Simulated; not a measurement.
`C#C[Si](C)(F)F` → `F[Si]F` + `C#CC`  (silylene formation by 1,1-elimination)

Gas-phase electronic energies from the program, PBE0-D4/def2-TZVP geometries. CCSD(T)/CBS is the MP2 limit (def2-TZVPP, def2-QZVPP) plus CCSD(T) − MP2 in def2-TZVPP, frozen cores. This one scheme is used for every species. DFT in def2-TZVPP.

```
        level  ΔE (eV)  difference from CCSD(T)/CBS
   r2SCAN0-D4     2.49                         0.19
      ωB97X-V     2.28                        -0.02
      ωB97M-V     2.14                        -0.16
     PBE-QIDH     2.41                         0.11
          PBE     1.99                        -0.31
       revPBE     1.86                        -0.44
         PBE0     2.19                        -0.11
        BHLYP     2.21                        -0.09
CCSD/def2-SVP     2.01                        -0.29
MP2/CBS(def2)     2.44                         0.14
  CCSD(T)/CBS     2.30                            0
```

Largest T1 diagnostic among the species: 0.015.

Leaving LDA and LC-ωPBE aside and taking each functional with its dispersion term where it has one, the values, not all of them listed here, spread over 0.52 eV, from BLYP-D4 to r2SCAN0-D4. LDA lies +0.27 eV from PBE without D4. From r2SCAN to r2SCAN0 (25 % exact exchange), in def2-TZVPP and without D4, ΔE moves by +0.05 eV.

CCSD(T)/CBS has its own doubt, a few kJ/mol and more with outer-core shells, so smaller differences from it don't rank the levels.

Wall-clock times of runs on species here (3 to 10 atoms): CCSD(T)/def2-SVP single point (3 runs), 0.3 to 6 s each; PBE0-D4/def2-TZVP vibrational analysis (3 runs), 4.3 s to 2.2 min each. They ran on 2 to 4 threads of Arm Neoverse V1 or Arm Neoverse V2 (where recorded). Some hosts were shared, and the program was a development build.
